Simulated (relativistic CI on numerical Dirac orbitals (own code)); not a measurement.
What each ingredient does to the levels of Pa⁵⁷⁺

Base calculation: Dirac-Coulomb-Breit CI, orbitals from a KLI potential per configuration, QED by a radiative potential, unscaled Slater integrals.

Configurations in the expansion (outside the closed core [Ar] 3d10): 4s2 4p4, 4s 4p5, 4s2 4p3 4d, 4p6, 4s2 4p3 4f, 4s 4p4 4d, 4s 4p4 4f, 4s2 4p2 4d 4f, 4p5 4d, 4s 4p3 4d2, 4p5 4f, 4s 4p3 4f2, 4p4 4d 4f, 4s2 4p3 5s, 4s2 4p2 4f 5s, 4s2 4p3 5p, 4p5 5s, 4s 4p3 4d 5s, 4s2 4p3 5d, 4s 4p4 5s, 4s2 4p3 5f, 4s 4p4 5p, 4s2 4p3 5g, 4p4 4f 5s, 4s 4p4 5d, 4s 4p4 5f, 4s2 4p3 6s, 4s2 4p2 4d2, 4s2 4p 4d3, 4s2 4p 4d2 4f, 4s 4p2 4d3, 4s 4p2 4d2 4f, 4s2 4p 4d2 5s, 4s2 4p2 4f2, 4s2 4p 4d 4f2, 4s2 4p 4f3, 4s 4p2 4d 4f2, 4s 4p2 4f3, 4s2 4p 4f2 5s, 4s2 4p2 5s2, 4s2 4p 4d 5s2, 4s2 4p 4f 5s2, 4s 4p2 4d 5s2, 4s 4p2 4f 5s2. Double excitations out of closed p, d and f shells are left out; levels of such configurations are missing from the list, as are those of other unlisted configurations, and high levels can miss mixing partners. These lack a partner that the ground configuration has and come out too high: 4s2 4p3 5p, 4s2 4p3 5d, 4s 4p4 5s, 4s2 4p3 5f, 4s 4p4 5p.

Variants: (1) P86 correlation estimate; (2) one mean potential for all configurations. Shifts of the energy above 4s2 4p4 3P_2, in eV, for the lowest level and the first level of each name with at least 55 % of one term (blank where a level changes its place among those of its configuration and J or its character, or is not in the variant):

| Level | Base | Δ(1) | Δ(2) |
| --- | --- | --- | --- |
| 4s2 4p4 3P_2 | 0.000 | 0.000 | 0.000 |
| 4s2 4p4 1S_0 | 12.223 | 0.000 | 0.000 |
| 4s2 4p3 4d 3P°_0 | 219.303 | +0.223 | -0.045 |
| 4s2 4p4 3P_1 | 285.706 | +0.001 | +0.002 |
| 4s2 4p4 1D_2 | 291.586 | +0.003 | +0.002 |
| 4s 4p5 3P°_2 | 436.464 | +0.073 | +0.029 |
| 4s2 4p2 4d2 3P_0 | 450.484 | +0.430 | -0.051 |
| 4s2 4p3 4f 3D_1 | 535.821 | +1.879 | -0.252 |
| 4s2 4p3 4d 3G°_5 | 564.106 | +0.226 | -0.053 |
| 4s2 4p4 3P_0 | 581.996 | +0.005 | +0.004 |
| 4s 4p4 4d 3D_1 | 663.467 | +0.295 | -0.013 |
| 4s 4p4 4d 3P_0 | 670.530 | +0.298 | -0.015 |

At this charge energies of transitions that change n are usually good to better than 1 %, and those within a shell (Δn = 0) to a few per cent.

Ionisation energy from the two ground configurations alone: base 3636.52 eV; P86 correlation estimate 3638.38 eV. The NIST ASD value (theoretical) is 3637 eV.

LS names give the leading component of a level, which can be under half, so a name can repeat, a term be missing and a line seem to break the LS rules.

Run times: 3 timed runs behind this needed 16 to 17 s of wall time each, on one thread of Intel Xeon 6975P-C (Granite Rapids). The hosts were shared with other jobs.
